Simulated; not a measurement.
Values are calculated unless marked as measured or tabulated.
The radon ion Rn77+, configuration [He] 2s2 2p5 (the NIST ground configuration). Code: a radial shooting solver on a logarithmic mesh with Libxc functionals. Model: Dirac Kohn-Sham, LDA (Slater exchange, Perdew-Wang correlation), spin-unpolarised, spherical densities, finite nucleus; open shells are shared between the two j in proportion to 2j + 1; Fermi nuclear charge, rms radius 5.6915 fm.

Unscreened Slater integrals over Kohn-Sham orbitals (cm^-1). Large and small components are both included. Empty in this configuration: 3s1/2.

\begin{tabular}{lr}
integral & value \\ \hline
F0(2p3/2,2p3/2) & 3391100 \\
F2(2p3/2,2p3/2) & 1615400 \\
F0(2p3/2,2p1/2) & 3658400 \\
G2(2p3/2,2p1/2) & 1545500 \\
F0(2p3/2,2s1/2) & 3288300 \\
G1(2p3/2,2s1/2) & 1858400 \\
F0(2p3/2,1s1/2) & 4615600 \\
G1(2p3/2,1s1/2) & 771730 \\
F0(2p3/2,3s1/2) & 1737200 \\
G1(2p3/2,3s1/2) & 183520 \\
F0(2p1/2,2p1/2) & 4027100 \\
F0(2p1/2,2s1/2) & 3537000 \\
G1(2p1/2,2s1/2) & 1771400 \\
F0(2p1/2,1s1/2) & 5632800 \\
G1(2p1/2,1s1/2) & 928240 \\
F0(2p1/2,3s1/2) & 1793600 \\
G1(2p1/2,3s1/2) & 188850 \\
F0(2s1/2,2s1/2) & 3247600 \\
F0(2s1/2,1s1/2) & 4744500 \\
G0(2s1/2,1s1/2) & 608870 \\
F0(2s1/2,3s1/2) & 1730000 \\
G0(2s1/2,3s1/2) & 173530 \\
F0(1s1/2,1s1/2) & 1.3965e+07 \\
F0(1s1/2,3s1/2) & 2101500 \\
G0(1s1/2,3s1/2) & 149490 \\
F0(3s1/2,3s1/2) & 1336400 \\
\end{tabular}

Run time: the calculation behind this needed 0.04 s of wall time on one thread (processor not recorded).
